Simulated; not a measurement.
Values are calculated unless marked as measured or tabulated.
Problem. The mean radii <r> (bohr) of the occupied orbitals of an atom or ion are listed with their occupations. Code: a radial shooting solver on a logarithmic mesh with Libxc functionals. Model: scalar-relativistic Kohn-Sham, PBE, spin-polarised, spherical densities, finite nucleus; Fermi nuclear charge, rms radius of each element as measured or else 0.836 A^(1/3) + 0.57 fm.

| orbital | occ. | <r> |
|---|---|---|
| 1s up | 1 | 0.01016 |
| 1s down | 1 | 0.01016 |
| 2s up | 1 | 0.04262 |
| 2s down | 1 | 0.04262 |
| 2p up | 3 | 0.04255 |
| 2p down | 3 | 0.04255 |
| 3s up | 1 | 0.1111 |
| 3s down | 1 | 0.1111 |
| 3p up | 3 | 0.1201 |
| 3p down | 3 | 0.1201 |
| 3d up | 5 | 0.1107 |
| 3d down | 5 | 0.1107 |
| 4s up | 1 | 0.2371 |
| 4s down | 1 | 0.2371 |
| 4p up | 3 | 0.2647 |
| 4p down | 3 | 0.2647 |
| 4d up | 5 | 0.2733 |
| 4d down | 5 | 0.2733 |
| 4f up | 7 | 0.2601 |
| 4f down | 7 | 0.2601 |
| 5s up | 1 | 0.4699 |
| 5s down | 1 | 0.4699 |
| 5p up | 3 | 0.5418 |
| 5p down | 3 | 0.5418 |
| 5d up | 5 | 0.6135 |
| 5d down | 5 | 0.6132 |
| 6s up | 1 | 0.9708 |
| 6s down | 1 | 0.9649 |
| 5f up | 7 | 0.7490 |
| 5f down | 7 | 0.7443 |
| 6p up | 3 | 1.199 |
| 6p down | 3 | 1.189 |
| 6d up | 4 | 1.574 |
| 7p up | 1 | 2.568 |

Name the element and its charge. Open shells, if any, are filled with parallel spins first.

Solution. Z = 110, darmstadtium, charge +5: Ds5+ in [Rn] 5f14 6d4 7p1. The 1s radius gives Z: for a bare nucleus <r> = (2 gamma + 1)/(2Z) with gamma = sqrt(1 - (Z/c)^2), 0.009967 bohr for Z = 110, and screening makes it slightly larger (0.01016 here). The occupations add up to 105, and the charge is Z minus that.

The calculation behind this took 0.52 s of wall time on one thread (processor not recorded).
